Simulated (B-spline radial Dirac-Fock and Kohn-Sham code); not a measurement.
Z = 88 (radium), transition energy 581 keV. Method: a Dirac-Hartree-Slater potential of the neutral atom with a Latter tail (no hole, which puts coefficients of high multipoles low close above an edge), finite nucleus with surface currents. Computed with a radial finite-basis atomic code. Subshells that would emit electrons below 1 keV are left out.

**Question.** A pure transition shows α(K) = 0.0189, L1/L2 = 1.18 and L1/L3 = 4.10. What is its multipolarity?
A. E1
B. E2
C. M4
D. M2
E. M1
F. M3
G. E4
H. E3

**Answer.** B. For comparison, α(K), L1/L2, L1/L3 are E1 0.00718, 6.63, 11.2; E3 0.0460, 0.556, 2.90; E4 0.105, 0.381, 2.34; M1 0.0963, 8.74, 179; M2 0.242, 6.47, 32.4; M3 0.496, 4.68, 7.84; M4 0.999, 3.62, 3.32.
